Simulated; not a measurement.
Start from `C#CC[SeH]` and change one atom or group to get `C#CC[SiH3]`.

PBE0-D4/def2-TZVP geometries, multiplicity 1. Each molecule was computed in one conformer, which needn't be the lowest.

Scalar relativity is left out up to krypton.

```json
{"property": "LUMO energy (PBE/def2-TZVPP) / eV", "`C#CC[SeH]`": "-1.29"}
{"property": "ideal-gas entropy at 298 K and 1 bar (rigid rotor, harmonic PBE0-D4/def2-TZVP) / J/(mol·K)", "`C#CC[SeH]`": "314"}
{"property": "LUMO energy (PBE0/def2-TZVPP) / eV", "`C#CC[SeH]`": "-0.35"}
{"property": "size of the dipole moment (B3LYP/def2-TZVPP) / D", "`C#CC[SeH]`": "1.26"}
{"property": "size of the dipole moment (ωB97M-V/def2-TZVPP) / D", "`C#CC[SeH]`": "1.25"}
{"property": "HOMO energy (PBE0/def2-TZVPP) / eV", "`C#CC[SeH]`": "-6.73"}
```

(1) What does the change do to each property? (Estimate.)

## Answers

(1) The calculation gave: 
```csv
property,`C#CC[SiH3]`,shift
LUMO energy (PBE/def2-TZVPP) / eV,-0.34,0.95
"ideal-gas entropy at 298 K and 1 bar (rigid rotor, harmonic PBE0-D4/def2-TZVP) / J/(mol·K)",311,-3
LUMO energy (PBE0/def2-TZVPP) / eV,0.48,0.83
size of the dipole moment (B3LYP/def2-TZVPP) / D,0.69,-0.57
size of the dipole moment (ωB97M-V/def2-TZVPP) / D,0.68,-0.57
HOMO energy (PBE0/def2-TZVPP) / eV,-7.49,-0.76
```

With PBE0 the HOMO falls by 0.76 eV and the LUMO rises by 0.83 eV, so the gap widens by about 1.59 eV. PBE moves the HOMO by -0.77 eV and ωB97M-V by -0.76 eV. The zero-point energy changes by 43.6 kJ/mol with +6 modes. Dipoles are sizes alone; their direction can turn.

B3LYP here is the variant with VWN-RPA as its local correlation; programs differ in this.

Spin–orbit coupling is left out; it splits and shifts lone-pair levels of the heavy atoms by tenths of an eV.

Positive LUMOs are unbound, so they and the gaps depend on the basis.

Wall-clock times of runs on species here (8 to 10 atoms): PBE0-D4/def2-TZVPP single point (2 runs), 2.4 to 3.7 s each; B97M-V/def2-TZVPP single point (2 runs), 6.5 to 13 s each; wB97M-V/def2-TZVPP single point (2 runs), 8.5 to 14 s each; PBE0-D4/def2-TZVP relaxation (2 runs), 17 to 28 s each; PBE0-D4/def2-TZVP vibrational analysis (2 runs), 1.9 to 2.4 min each. They ran on 2 threads of AMD EPYC 9R14 or Arm Neoverse V1. The hosts were shared with other jobs. The program was a development build.
